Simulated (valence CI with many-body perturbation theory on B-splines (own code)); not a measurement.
Fr XVI: calculated level list

Computed by valence CI with perturbative core correlation (CI+MBPT): four valence electrons over a frozen Dirac-Fock core [Xe] 4f14, a basis of 7 s, 7 p, 8 d, 6 f, 4 g, 1 h functions for each j, with the one-electron correlation potential Σ1, the two-electron term Σ2, the three-electron term Σ3, Breit, model QED; selected CI, second order for the rest, scaled by the run's own slope (own B-spline code, finite nucleus).

No measured spectrum was set against this ion. As an estimate, terms of the open shell hold to 2 to 4 % of their energy, and close levels can change places. Only levels of the ground parity were solved; by the run's estimate the other parity begins above the list, which can be wrong where configurations are misplaced.

Levels 1 to 31 of 31, with energies above the lowest level, (5d3/2^4) J=0. "Leading %" is the weight of the configuration and term that name the level; weights of strongly mixed levels are sums over their largest components and can fall short, so below about 35 % the name and the second component can differ from the true leading terms, or belong to a minority configuration. In the jj column 3d3/2^4 stands for four electrons in 3d with j = 3/2.

```
No.  Configuration  Term  J  E (cm⁻¹)  Leading %      g  Second component              Leading jj
  1            5d⁴    ³P  0       0.0         55              35 % 5d⁴ ⁵D          5d3/2^4 (95 %)
  2            5d⁴    ⁵D  1     37293         67  1.499       33 % 5d⁴ ³P    5d3/2^3 5d5/2 (96 %)
  3            5d⁴    ⁵D  2     54632         59  1.322       12 % 5d⁴ ³D    5d3/2^3 5d5/2 (76 %)
  4            5d⁴    ³F  4     56938         30  1.106       22 % 5d⁴ ³H    5d3/2^3 5d5/2 (95 %)
  5            5d⁴    ⁵D  3     61080         37  1.220       25 % 5d⁴ ³F    5d3/2^3 5d5/2 (81 %)
  6            5d⁴    ⁵D  0     89688         60              20 % 5d⁴ ³P  5d3/2^2 5d5/2^2 (93 %)
  7            5d⁴    ⁵D  4     93765         42  1.161       40 % 5d⁴ ³H  5d3/2^2 5d5/2^2 (93 %)
  8            5d⁴    ⁵D  2     94306         31  1.123       28 % 5d⁴ ³F  5d3/2^2 5d5/2^2 (80 %)
  9            5d⁴    ³G  3     96353         44  1.102       41 % 5d⁴ ⁵D  5d3/2^2 5d5/2^2 (81 %)
 10            5d⁴    ³H  5    103750         69  1.084       31 % 5d⁴ ³G  5d3/2^2 5d5/2^2 (99 %)
 11            5d⁴    ³P  1    107360         50  1.171       33 % 5d⁴ ³D  5d3/2^2 5d5/2^2 (90 %)
 12            5d⁴    ³H  6    109180         53  1.088       47 % 5d⁴ ¹I  5d3/2^2 5d5/2^2 (98 %)
 13            5d⁴    ³G  4    115290         59  1.033       35 % 5d⁴ ¹G  5d3/2^2 5d5/2^2 (96 %)
 14            5d⁴    ³F  3    115420         43  1.118       31 % 5d⁴ ³D  5d3/2^2 5d5/2^2 (92 %)
 15            5d⁴    ³D  2    116550         36  1.109       30 % 5d⁴ ³P  5d3/2^2 5d5/2^2 (94 %)
 16            5d⁴    ³F  2    134740         43  1.011       30 % 5d⁴ ³P  5d3/2^2 5d5/2^2 (88 %)
 17            5d⁴    ³F  4    137000         54  1.233       24 % 5d⁴ ⁵D  5d3/2^2 5d5/2^2 (61 %)
 18            5d⁴    ³F  3    149430         47  1.150       20 % 5d⁴ ⁵D    5d3/2 5d5/2^3 (92 %)
 19            5d⁴    ¹G  4    151840         35  1.109       30 % 5d⁴ ³F    5d3/2 5d5/2^3 (60 %)
 20            5d⁴    ³P  2    155000         48  1.244       26 % 5d⁴ ¹D  5d3/2^2 5d5/2^2 (80 %)
 21            5d⁴    ³D  1    156660         62  0.881       24 % 5d⁴ ³P    5d3/2 5d5/2^3 (93 %)
 22            5d⁴    ³G  5    157590         69  1.148       31 % 5d⁴ ³H    5d3/2 5d5/2^3 (99 %)
 23            5d⁴    ¹I  6    159980         53  1.077       47 % 5d⁴ ³H    5d3/2 5d5/2^3 (98 %)
 24            5d⁴    ³P  0    166490         57              42 % 5d⁴ ¹S    5d3/2 5d5/2^3 (64 %)
 25            5d⁴    ³F  2    170080         54  1.027       37 % 5d⁴ ³P    5d3/2 5d5/2^3 (81 %)
 26            5d⁴    ¹F  3    172730         38  1.091       34 % 5d⁴ ³D    5d3/2 5d5/2^3 (95 %)
 27            5d⁴    ¹S  0    191230         65              32 % 5d⁴ ³P  5d3/2^2 5d5/2^2 (54 %)
 28            5d⁴    ³P  1    192080         92  1.446        5 % 5d⁴ ³D    5d3/2 5d5/2^3 (96 %)
 29            5d⁴    ³F  3    192100         67  1.064       29 % 5d⁴ ¹F    5d3/2 5d5/2^3 (99 %)
 30            5d⁴    ¹G  4    195560         74  1.040       18 % 5d⁴ ³F    5d3/2 5d5/2^3 (91 %)
 31            5d⁴    ¹D  2    199210         63  1.116       26 % 5d⁴ ³P    5d3/2 5d5/2^3 (66 %)
```

The ionisation energy to 5d³ ⁴F3/2 of the next ion comes out as 325.36 eV (NIST: 324 ± 3 eV (theoretical)). All 31 levels together are meant to be complete up to 207140 cm⁻¹.

The calculation behind this took 2.4 min (wall time) on one thread of Arm Neoverse N1. The host was shared with other jobs, which can slow a run.
